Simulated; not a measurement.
Neutral francium, configuration [Rn] 7s1. All-electron calculation, scalar-relativistic Kohn-Sham, BLYP, spin-unpolarised, spherical densities, finite nucleus; Fermi nuclear charge, rms radius 5.6951 fm. Program: a radial shooting solver on a logarithmic mesh with Libxc functionals.

Local quantities along the radius. ELF = 1/(1 + alpha^2) is the electron localisation function; alpha = (tau - tau_W)/tau_unif compares the Pauli kinetic energy density with that of the uniform gas; r v_xc is r times the local exchange-correlation potential (hartree bohr); -r V(r) is the screened charge that the Kohn-Sham potential presents (atomic units); 4 pi r^2 rho is in e/bohr. tau is taken from the large components.

| r (bohr) | ELF | alpha | r v_xc | -r V(r) | 4 pi r^2 rho |
|---|---|---|---|---|---|
| 0.0008021 | 1.000 | 0.02034 | -0.1426 | 86.58 | 12.17 |
| 0.001114 | 0.999 | 0.02269 | -0.1650 | 86.39 | 19.16 |
| 0.001546 | 0.999 | 0.02640 | -0.1950 | 86.13 | 29.51 |
| 0.002146 | 0.999 | 0.03244 | -0.2337 | 85.76 | 44.08 |
| 0.002979 | 0.998 | 0.04284 | -0.2813 | 85.26 | 63.16 |
| 0.004135 | 0.996 | 0.06213 | -0.3364 | 84.58 | 85.49 |
| 0.005787 | 0.989 | 0.1031 | -0.3970 | 83.63 | 107.6 |
| 0.008033 | 0.963 | 0.1966 | -0.4530 | 82.40 | 121.6 |
| 0.01115 | 0.841 | 0.4343 | -0.4974 | 80.78 | 122.0 |
| 0.01548 | 0.514 | 0.9716 | -0.5273 | 78.68 | 112.4 |
| 0.02149 | 0.335 | 1.410 | -0.5653 | 75.97 | 111.1 |
| 0.02983 | 0.522 | 0.9578 | -0.6892 | 72.59 | 135.6 |
| 0.04141 | 0.736 | 0.5997 | -0.8405 | 68.41 | 165.7 |
| 0.05749 | 0.623 | 0.7773 | -0.9030 | 63.31 | 156.4 |
| 0.0798 | 0.351 | 1.361 | -0.9152 | 57.28 | 132.3 |
| 0.1108 | 0.589 | 0.8359 | -1.121 | 50.49 | 153.1 |
| 0.1538 | 0.672 | 0.6982 | -1.229 | 43.02 | 144.8 |
| 0.2135 | 0.299 | 1.530 | -1.130 | 35.13 | 95.68 |
| 0.2987 | 0.631 | 0.7646 | -1.414 | 27.17 | 109.6 |
| 0.4147 | 0.648 | 0.7366 | -1.436 | 20.04 | 85.47 |
| 0.5757 | 0.315 | 1.474 | -1.212 | 14.23 | 40.29 |
| 0.7991 | 0.631 | 0.7644 | -1.298 | 9.724 | 30.40 |
| 1.109 | 0.509 | 0.9814 | -1.185 | 6.234 | 17.02 |
| 1.54 | 0.395 | 1.239 | -1.052 | 3.843 | 8.229 |
| 2.138 | 0.697 | 0.6597 | -1.009 | 2.339 | 4.749 |
| 2.968 | 0.519 | 0.9634 | -0.8284 | 1.401 | 1.810 |
| 4.12 | 0.123 | 2.676 | -0.6552 | 0.8960 | 0.5129 |
| 5.719 | 0.353 | 1.355 | -0.5445 | 0.6266 | 0.2077 |
| 7.939 | 0.962 | 0.1998 | -0.4373 | 0.4540 | 0.07077 |
| 11.02 | 0.999 | 0.02292 | -0.3048 | 0.3063 | 0.01052 |
| 15.3 | 1.000 | 0.001812 | -0.1930 | 0.1931 | 0.0005115 |

On this mesh the ELF has minima near r = 0.021, 0.080, 0.21, 0.58, 1.3, 4.1 bohr, which separate the shells, and maxima near 0.041 (0.74), 0.13 (0.70), 0.35 (0.72), 0.94 (0.65), 2.1 (0.70).

Run time: the calculation behind this took 0.18 s (wall time) on one thread (processor not recorded).
